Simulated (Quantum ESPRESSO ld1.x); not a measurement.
All-electron atom: the neptunium ion Np56+ in [Kr] 4d1.

Method: Dirac Kohn-Sham, LDA (Slater exchange, Perdew-Zunger correlation), spin-unpolarised, spherical densities, point nucleus; open shells are shared between the two j in proportion to 2j + 1; computed with ld1.x of Quantum ESPRESSO 7.5.

Energy parts (hartree):
part                     energy
total                 -26420.17
kinetic                33166.15
electron-nucleus      -64077.72
Hartree                 4837.39
exchange-correlation    -346.00

Orbitals (lengths in bohr, moments of r in powers of bohr; r(90%) holds 90 % of the orbital's charge):
[
 {"orbital": "1s1/2", "occ.": "2", "eigenvalue (hartree)": "-4482.87", "r(90%)": "0.0249", "<r^4>": "1.847e-07", "<1/r>": "125.4"},
 {"orbital": "2s1/2", "occ.": "2", "eigenvalue (hartree)": "-933.888", "r(90%)": "0.0879", "<r^4>": "0.00002481", "<1/r>": "31.79"},
 {"orbital": "2p1/2", "occ.": "2", "eigenvalue (hartree)": "-905.110", "r(90%)": "0.0761", "<r^4>": "0.00001416", "<1/r>": "31.66"},
 {"orbital": "2p3/2", "occ.": "4", "eigenvalue (hartree)": "-756.491", "r(90%)": "0.0898", "<r^4>": "0.00002714", "<1/r>": "23.09"},
 {"orbital": "3s1/2", "occ.": "2", "eigenvalue (hartree)": "-317.764", "r(90%)": "0.211", "<r^4>": "0.0008343", "<1/r>": "11.71"},
 {"orbital": "3p1/2", "occ.": "2", "eigenvalue (hartree)": "-305.107", "r(90%)": "0.203", "<r^4>": "0.0007017", "<1/r>": "11.60"},
 {"orbital": "3p3/2", "occ.": "4", "eigenvalue (hartree)": "-269.637", "r(90%)": "0.226", "<r^4>": "0.001102", "<1/r>": "9.335"},
 {"orbital": "3d3/2", "occ.": "4", "eigenvalue (hartree)": "-250.335", "r(90%)": "0.202", "<r^4>": "0.0006803", "<1/r>": "9.217"},
 {"orbital": "3d5/2", "occ.": "6", "eigenvalue (hartree)": "-243.095", "r(90%)": "0.208", "<r^4>": "0.0007727", "<1/r>": "8.767"},
 {"orbital": "4s1/2", "occ.": "2", "eigenvalue (hartree)": "-150.190", "r(90%)": "0.407", "<r^4>": "0.01202", "<1/r>": "5.573"},
 {"orbital": "4p1/2", "occ.": "2", "eigenvalue (hartree)": "-144.573", "r(90%)": "0.404", "<r^4>": "0.01158", "<1/r>": "5.488"},
 {"orbital": "4p3/2", "occ.": "4", "eigenvalue (hartree)": "-132.662", "r(90%)": "0.439", "<r^4>": "0.01616", "<1/r>": "4.700"},
 {"orbital": "4d3/2", "occ.": "0.4", "eigenvalue (hartree)": "-124.244", "r(90%)": "0.428", "<r^4>": "0.01425", "<1/r>": "4.583"},
 {"orbital": "4d5/2", "occ.": "0.6", "eigenvalue (hartree)": "-121.797", "r(90%)": "0.437", "<r^4>": "0.01552", "<1/r>": "4.425"},
 {"orbital": "5s1/2", "occ.": "0", "eigenvalue (hartree)": "-87.0561", "r(90%)": "0.676", "<r^4>": "0.09447", "<1/r>": "3.214"},
 {"orbital": "5p1/2", "occ.": "0", "eigenvalue (hartree)": "-84.3189", "r(90%)": "0.679", "<r^4>": "0.09553", "<1/r>": "3.166"},
 {"orbital": "5p3/2", "occ.": "0", "eigenvalue (hartree)": "-78.9756", "r(90%)": "0.724", "<r^4>": "0.1238", "<1/r>": "2.813"}
]

The highest occupied level is 4d5/2 at -3314.3 eV. Summed over all electrons, <r^2> = 1.329 bohr^2, which gives a Langevin (diamagnetic) susceptibility term of -1.05 x 10^-6 cm^3/mol. The density falls to 0.001 e/bohr^3 at r = 0.80 bohr. For comparison, the ionisation energy in NIST's Atomic Spectra Database is 3413 eV (theoretical). In exact Kohn-Sham theory the highest level is minus the ionisation energy; the functional's error, spin-orbit coupling or QED terms that a run lacks, the filling of open shells and the uncertainty of a tabulated value can all part the two.

Beside tabulated values, note that spin-unpolarised runs miss the spin-polarisation part of the exchange energy of open shells.

Timing: the calculation behind this took 1.3 s of wall time on one thread (processor not recorded).
